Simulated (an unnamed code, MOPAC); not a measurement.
Gas-phase reaction in SMILES: CC(F)F → [CH2]C(F)F + H atom (the C-H bond breaks)

Wanted: bond dissociation energy (enthalpy at 298 K), in kcal/mol. Terms: UHF or UKS for open shells; 6-31G* and kin with 6d, 5d where marked; dispersion terms only where a functional's name holds one; no spin-orbit coupling; non-relativistic; valence correlation only. CBS(X,Y): correlation extrapolated as X^-3; Hartree-Fock from the larger set (for Q and 5 zeta extrapolated as (X+1)exp(-9√X)). Ab initio and DFT rows: single points at B3LYP-D3(BJ) geometries (unnamed code), with unscaled harmonic terms from B3LYP/6-31G* (unnamed code) at its own minima. Semi-empirical rows: MOPAC heats of formation at their own minima for 298 K.

```json
[
 {"species": "CC(F)F", "coefficient": "-1", "E at B3LYP/6-31G* (unnamed code), Eh": "-278.30149", "E at PBE/def2-TZVPD (unnamed code), Eh": "-278.13591", "H(298 K) - E, kcal/mol": "41.59", "heat of formation at MNDO (MOPAC), kcal/mol": "-113.49"},
 {"species": "[CH2]C(F)F", "coefficient": "+1", "E at B3LYP/6-31G* (unnamed code), Eh": "-277.62351", "E at PBE/def2-TZVPD (unnamed code), Eh": "-277.46322", "H(298 K) - E, kcal/mol": "32.24", "heat of formation at MNDO (MOPAC), kcal/mol": "-81.49"},
 {"species": "H atom", "coefficient": "+1", "E at B3LYP/6-31G* (unnamed code), Eh": "-0.50027", "E at PBE/def2-TZVPD (unnamed code), Eh": "-0.49962", "H(298 K) - E, kcal/mol": "1.48", "heat of formation at MNDO (MOPAC), kcal/mol": "52.10"}
]
```

Coupled cluster (unnamed code) is a level with limits of its own, used here on species with T1 under 0.025 (0.045 for open shells) and stable references: CCSD(T)/CBS(cc-pVQZ,cc-pV5Z). Value to compare with, CCSD(T)/CBS(cc-pVQZ,cc-pV5Z) (unnamed code): 104.9 kcal/mol. 1 Eh = 627.5095 kcal/mol.

Question: Work the quantity out at each level, and compare with CCSD(T)/CBS(cc-pVQZ,cc-pV5Z) (unnamed code).

Answer: 
- B3LYP/6-31G*: the sum of coefficient times E is 0.17771 Eh, or 111.51 kcal/mol; the thermal terms add -7.87. Result: 103.6 kcal/mol. Its difference against CCSD(T)/CBS(cc-pVQZ,cc-pV5Z) (unnamed code) is -1.3 kcal/mol.
- PBE/def2-TZVPD: the sum of coefficient times E is 0.17307 Eh, or 108.60 kcal/mol; the thermal terms add -7.87. Result: 100.7 kcal/mol. Its difference against CCSD(T)/CBS(cc-pVQZ,cc-pV5Z) (unnamed code) is -4.2 kcal/mol.
- MNDO: the sum of coefficient times heat of formation is 84.10 kcal/mol; it needs no thermal term. Its difference against CCSD(T)/CBS(cc-pVQZ,cc-pV5Z) (unnamed code) is -20.8 kcal/mol.
